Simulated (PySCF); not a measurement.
Intended: C2H4AlClO2, singlet, geometry from GFN2-xTB (such geometries of metal compounds can be far from the true shape), TPSS/6-31G in PySCF.

Here is a job for PySCF.
```python
from pyscf import gto, scf, dft

mol = gto.M(
    atom='''
Al    1.00491175    0.02898699    0.78737544
Cl    0.18348354    0.57033855    2.54858598
H     2.46869525   -0.23147191    0.53933919
O     0.07808002   -0.15765738   -0.58852285
C    -0.60151936   -0.48198680   -1.69625012
C    -0.89916732    0.70235533   -2.57648767
O    -0.92210485   -1.61040392   -1.92632384
H    -1.46109093    0.38167112   -3.44838316
H     0.03662110    1.16345806   -2.88544767
H    -1.47097971    1.43603598   -2.01215024
''',
    basis='6-31g',
    verbose=4,
)

mf = dft.RKS(mol)
mf.xc = 'tpss,'
mf.kernel()
```

It wrote (shortened):

```
PySCF version 2.14.0

[INPUT] verbose = 4
[INPUT] num. atoms = 10
[INPUT] num. electrons = 62
[INPUT] charge = 0
[INPUT] spin (= nelec alpha-beta = 2S) = 0
[INPUT] symmetry False subgroup None
[INPUT] Mole.unit = angstrom
[INPUT] Symbol           X                Y                Z      unit          X                Y                Z       unit  Magmom
[INPUT]  1 Al     1.004911750000   0.028986990000   0.787375440000 AA    1.899007986857   0.054777472276   1.487923938809 Bohr   0.0
[INPUT]  2 Cl     0.183483540000   0.570338550000   2.548585980000 AA    0.346733638966   1.077783657782   4.816129507106 Bohr   0.0
[INPUT]  3 H      2.468695250000  -0.231471910000   0.539339190000 AA    4.665157907515  -0.437418515430   1.019203357345 Bohr   0.0
[INPUT]  4 O      0.078080020000  -0.157657380000  -0.588522850000 AA    0.147549853601  -0.297929269716  -1.112147004548 Bohr   0.0
[INPUT]  5 C     -0.601519360000  -0.481986800000  -1.696250120000 AA   -1.136706849024  -0.910823047656  -3.205448165561 Bohr   0.0
[INPUT]  6 C     -0.899167320000   0.702355330000  -2.576487670000 AA   -1.699179974959   1.327259215829  -4.868856059619 Bohr   0.0
[INPUT]  7 O     -0.922104850000  -1.610403920000  -1.926323840000 AA   -1.742525624633  -3.043222358726  -3.640224484820 Bohr   0.0
[INPUT]  8 H     -1.461090930000   0.381671120000  -3.448383160000 AA   -2.761061700786   0.721253886456  -6.516499744962 Bohr   0.0
[INPUT]  9 H      0.036621100000   1.163458060000  -2.885447670000 AA    0.069203849380   2.198617090818  -5.452705843064 Bohr   0.0
[INPUT] 10 H     -1.470979710000   1.436035980000  -2.012150240000 AA   -2.779748786692   2.713714707221  -3.802412875078 Bohr   0.0

nuclear repulsion = 322.958542683689
number of shells = 42
number of NR pGTOs = 196
number of NR cGTOs = 70
basis = 6-31g
ecp = {}

******** <class 'pyscf.dft.rks.RKS'> ********
method = RKS
initial guess = minao
damping factor = 0
level_shift factor = 0
DIIS = <class 'pyscf.scf.diis.CDIIS'>
diis_start_cycle = 1
diis_space = 8
diis_damp = 0
SCF conv_tol = 1e-09
SCF conv_tol_grad = None
SCF max_cycles = 50
direct_scf = True
direct_scf_tol = 1e-13
XC library pyscf.dft.libxc version 7.1.2
    S. Lehtola, C. Steigemann, M. J. T. Oliveira, and M. A. L. Marques,  SoftwareX 7, 1–5 (2018)
XC functionals = tpss,
    J. Tao, J. P. Perdew, V. N. Staroverov, and G. E. Scuseria,  Phys. Rev. Lett. 91, 146401 (2003)
    J. P. Perdew, J. Tao, V. N. Staroverov, and G. E. Scuseria,  J. Chem. Phys. 120, 6898 (2004)
radial grids:
    Treutler-Ahlrichs [JCP 102, 346 (1995); DOI:10.1063/1.469408] (M4) radial grids

becke partition: Becke, JCP 88, 2547 (1988); DOI:10.1063/1.454033
pruning grids: <function nwchem_prune>
grids dens level: 3
symmetrized grids: False
atomic radii adjust function: <function treutler_atomic_radii_adjust>
small_rho_cutoff = 0
Set gradient conv threshold to 3.16228e-05
Initial guess from minao.
tot grids = 133696
init E= -930.216884840588
  HOMO = -0.309051333462863  LUMO = -0.0382587526354194  gap/eV = 7.36864
cycle= 1 E= -929.241189116908  delta_E= 0.976  |g|= 1.14  |ddm|=  3.2
  HOMO = -0.0300559719679496  LUMO = -0.00579536196183605  gap/eV = 0.66016
cycle= 2 E= -926.699501866723  delta_E= 2.54  |g|= 3.02  |ddm|= 4.58
  HOMO = -0.201736617217784  LUMO = -0.0666875057060965  gap/eV = 3.67487
cycle= 3 E= -929.334062926674  delta_E= -2.63  |g|= 0.883  |ddm|= 4.35
  HOMO = -0.231227550858326  LUMO = -0.0285105973181787  gap/eV = 5.51621
cycle= 4 E= -929.508907701568  delta_E= -0.175  |g|= 0.209  |ddm|= 0.898
  HOMO = -0.186568139602837  LUMO = -0.0367667586471272  gap/eV = 4.07630
cycle= 5 E= -929.508973858617  delta_E= -6.62e-05  |g|= 0.229  |ddm|= 0.496
  HOMO = -0.192169475123274  LUMO = -0.0406441434169  gap/eV = 4.12321
cycle= 6 E= -929.521186908094  delta_E= -0.0122  |g|= 0.0167  |ddm|= 0.24
  HOMO = -0.192886627804467  LUMO = -0.0390200957400268  gap/eV = 4.18692
cycle= 7 E= -929.52129255417  delta_E= -0.000106  |g|= 0.00448  |ddm|= 0.0378
  HOMO = -0.193257461408041  LUMO = -0.039045607090556  gap/eV = 4.19632
cycle= 8 E= -929.521299434599  delta_E= -6.88e-06  |g|= 0.00172  |ddm|= 0.00867
  HOMO = -0.193305219543318  LUMO = -0.0390855479545829  gap/eV = 4.19653
cycle= 9 E= -929.521300250488  delta_E= -8.16e-07  |g|= 0.000221  |ddm|= 0.00215
  HOMO = -0.193289196328615  LUMO = -0.0391042146560976  gap/eV = 4.19559
cycle= 10 E= -929.521300268402  delta_E= -1.79e-08  |g|= 3.89e-05  |ddm|= 0.000478
  HOMO = -0.193284552924293  LUMO = -0.0390985962221413  gap/eV = 4.19561
cycle= 11 E= -929.521300268962  delta_E= -5.6e-10  |g|= 7.38e-06  |ddm|= 8.52e-05
  HOMO = -0.193285913714215  LUMO = -0.0390994377249407  gap/eV = 4.19563
Extra cycle  E= -929.521300268943  delta_E= 1.91e-11  |g|= 1.18e-05  |ddm|= 2.13e-05
converged SCF energy = -929.521300268943
```

Q: Diagnose this run.

A: A comma was put behind the name, which keeps the exchange part alone. The run ends without an error, but with the wrong result: -929.52130 Eh against -931.73913 Eh for the correct input (2.22 Eh). Signs: functional in use tpss, in place of tpss. Mend: 'tpss'.
```diff
 mf = dft.RKS(mol)
-mf.xc = 'tpss,'
+mf.xc = 'tpss'
 mf.kernel()
```
